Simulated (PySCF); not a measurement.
Intended: CH₅AlOS₂ (SMILES C[O][Al]([SH])[SH]), singlet, geometry from GFN2-xTB (such geometries of metal compounds can be far from the true shape), CAMB3LYP/6-31G (PySCF).

PySCF was given this input:
```python
from pyscf import gto, scf, dft

mol = gto.M(
    atom='''
Al    0.012897    0.070250    0.003651
O    -0.504749   -1.384342   -0.555750
C    -0.990878   -2.565706   -1.129622
H    -1.743840   -2.330402   -1.883470
H    -0.170060   -3.109132   -1.601213
H    -1.440317   -3.192329   -0.356284
S     1.020701    0.125405    1.959722
H     0.900853   -1.186090    2.099787
S    -0.273713    1.919362   -1.139597
H     0.317172    2.657401   -0.204561
''',
    basis='6-31g',
    charge=0,
    spin=0,
    verbose=3,
)

mf = dft.RKS(mol)
mf.xc = 'camb3lyp'
mf.omega = 0
mf.kernel()
```

It wrote (shortened):

```
converged SCF energy = -1188.61559684624
```

Question: What went wrong, and how is it mended?

Answer: mf.omega = 0 was set on a range-separated functional. The run ends without an error, but with the wrong result: -1188.61560 Eh against -1155.07578 Eh for the correct input (-33.54 Eh). Mend: drop the line.
```diff
 mf.xc = 'camb3lyp'
-mf.omega = 0
 mf.kernel()
```
